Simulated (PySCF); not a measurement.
Bonds: In1-N2, In1-Cl15, In1-Cl16, In1-Cl17, N2-C3, N2-C4, N2-C5. C3 carries H6, H7, H8; C4 carries H9, H10, H11; C5 carries H12, H13, H14.

Geometry: PBE0-D3(BJ)/def2-SVP; GIAO shifts from PySCF 2.14, gas phase, scalar relativity only through the core potential, averaged over equivalent atoms.

At wB97X-D/pcSseg-1 (def2-TZVP on In) (235 basis functions, 88 s wall time on 1 thread of an Arm Neoverse V1, shared host):
```csv
atoms,δ (ppm)
N2,46.5
C3/C4/C5,46.3
H6/H7/H8/H9/H10/H11/H12/H13/H14,2.54
Cl15/Cl16/Cl17,-68.4
```

δ = σ(ref) − σ, references computed at the same level: 15N (σref 263.98) against NH3; 13C (σref 184.54) and 1H (σref 31.38) vs TMS; 35Cl (σref 939.37) vs HCl.

Task: Estimate the result of repeating the calculation with PBE0/pcSseg-1 (def2-TZVP on In).

Result: 
| atoms | δ at PBE0/pcSseg-1 (def2-TZVP on In) | change |
| --- | --- | --- |
| N2 | 51.8 | +5.3 |
| C3/C4/C5 | 46.1 | -0.2 |
| H6/H7/H8/H9/H10/H11/H12/H13/H14 | 2.54 | +0.00 |
| Cl15/Cl16/Cl17 | -49.3 | +19.1 |

Referencing at the same level of theory: 15N (265.67 ppm) vs NH3; 13C (184.41 ppm) and 1H (31.27 ppm) vs TMS; 35Cl (943.27 ppm) vs HCl.

The largest change is at Cl15/Cl16/Cl17 (chlorine bonded to In). Cost: 235 basis functions, 70 s wall time on 1 thread of an Arm Neoverse V1, shared host.

In is described by an effective core potential, so it has no shielding of its own here; spin–orbit effects on the atoms bonded to it, which can be large, are absent, and the values of these neighbours are rough. Experimental scales use liquid or dissolved standards, which lie at an offset from isolated NH3 (liquid NH3: subtract about 20 ppm).
